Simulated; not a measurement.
A set of 12 reactions (group exchange), with CCSD(T)/CBS values in kJ/mol:

| reaction | ΔE |
| --- | --- |
| `CB([SeH])[SeH]` + `CC(=N)O` → `CC(=N)[SeH]` + `CB(O)[SeH]` | -29.7 |
| `FCO[SiH2][SiH3]` + `CB(O)S` → `OB(S)[SiH2][SiH3]` + `COCF` | 176.3 |
| `S[SiH]1C=C1` + `C#CCCC` → `C[SiH]1C=C1` + `C#CCCS` | 68.8 |
| `OBO` + `CC(N)F` → `NBO` + `CC(O)F` | 31.9 |
| `Fc1ccc[se]1` + CH₄ → `Cc1ccc[se]1` + H–F | -70.1 |
| `C[SiH2]BS` + CH₄ → `CB[SiH2]C` + H₂S | 110.9 |
| `C[O][Zn][O]C` + `[CH3][In]([OH])[OH]` → `C[CH2][In]([OH])[OH]` + `C[O][Zn][OH]` | -54.0 |
| `C[SiH2][SiH](O)O` + `C=CSC=O` → `C=CS[SiH2]C` + `O=C[SiH](O)O` | -46.7 |
| `[SeH][SiH]1BC1` + `CSCO` → `CSC[SeH]` + `O[SiH]1BC1` | -43.4 |
| `[AlH2][SiH2][SiH2][SiH3]` + `CC=N` → `N=CC[SiH2][SiH3]` + `[AlH2][SiH3]` | 34.0 |
| `BSC=C` + `[NH2][SnH3]` → `[BH2][SnH2][NH2]` + `C=CS` | 118.5 |
| `FC[SiH2]F` + `CC(=S)CI` → `FC[SiH2]I` + `CC(=S)CF` | 96.3 |

Gas-phase electronic energies from the program, PBE0-D4/def2-TZVP geometries. CCSD(T)/CBS adds triple-zeta CCSD(T) − MP2 to the extrapolated MP2 energy (def2 sets, frozen cores). This one scheme is used for every species. DFT in def2-TZVPP. B3LYP here is the variant with VWN-RPA as its local correlation; programs differ in this. def2 core potentials past Kr. For I, In, Se, Sn outer-core shells are correlated without core-valence functions, which leaves a few kJ/mol of doubt a bond. Scalar relativity is left out up to krypton. Each species was taken in one conformer, which may not be the lowest. Close contacts that the SMILES don't draw, and that count in the energies: H···Al 2.01 Å in `[AlH2][SiH2][SiH2][SiH3]`.

**Question.** Give the mean, mean absolute and largest difference (level minus CCSD(T)/CBS, kJ/mol) for: PBE-D4, r2SCAN-D4, B3LYP-D4, ωB97X-V, B2PLYP, PBE, B3LYP, MP2/def2-TZVPP, SCS-MP2/def2-TZVPP, CCSD(T)/def2-TZVPP, MP2/def2-QZVPP, SCS-MP2/def2-QZVPP, HF/CBS(def2), MP2/CBS(def2). (Best estimate.)

**Answer.** The calculation gave: 
```
             level  mean  mean absolute  largest
            PBE-D4   4.9           12.8     30.7
         r2SCAN-D4   5.3            9.0     22.6
          B3LYP-D4   2.5            6.2     19.5
           ωB97X-V   1.2            6.6     20.3
            B2PLYP   2.1            4.9     15.7
               PBE   5.1           13.2     31.4
             B3LYP   2.7            8.3     28.0
    MP2/def2-TZVPP   0.4            4.5      9.0
SCS-MP2/def2-TZVPP  -0.4            3.7    -12.1
CCSD(T)/def2-TZVPP   0.6            1.9      4.9
    MP2/def2-QZVPP   0.0            5.1    -11.9
SCS-MP2/def2-QZVPP  -0.8            3.9    -11.1
      HF/CBS(def2)  -1.1           12.1    -29.5
     MP2/CBS(def2)  -0.2            5.3    -13.8
```

The largest T1 diagnostic in the set is 0.017, for `C[O][Zn][OH]` (customary mark 0.02).

CCSD(T)/CBS is a level of theory with its own doubt, and the functionals carry their triple-zeta basis error, so these figures describe this set and don't rank the functionals.

Wall-clock times of runs on species here (2 to 14 atoms): PBE-D4/def2-TZVPP single point (47 runs), 0.2 to 13 s each on 2 to 4 threads, plus one NVIDIA H100 GPU for 2 of the runs; B3LYP-D4/def2-TZVPP single point (47 runs), 0.25 to 11 s each on 2 to 4 threads, plus one NVIDIA H100 GPU for 2 of the runs; CCSD(T)/def2-QZVPP single point (7 runs), 0.75 s to 5.6 min each on 2 to 4 threads, plus one NVIDIA H100 GPU for 3 of the runs; wB97X-V/def2-TZVPP single point (47 runs), 0.4 to 18 s each on 2 to 4 threads, plus one NVIDIA H100 GPU for 2 of the runs; PBE0-D4/def2-TZVP relaxation (47 runs), 0.6 s to 1.9 min each on 2 to 4 threads, plus one NVIDIA H100 GPU for 3 of the runs; PBE0-D4/def2-TZVP vibrational analysis (38 runs), 1.2 s to 4 min each on 2 to 4 threads, plus one NVIDIA H100 GPU for one of the runs. They ran on various AMD EPYC, Arm Neoverse and Intel Xeon processors (where recorded). Some hosts and some GPUs were shared with other jobs. The program was a development build.
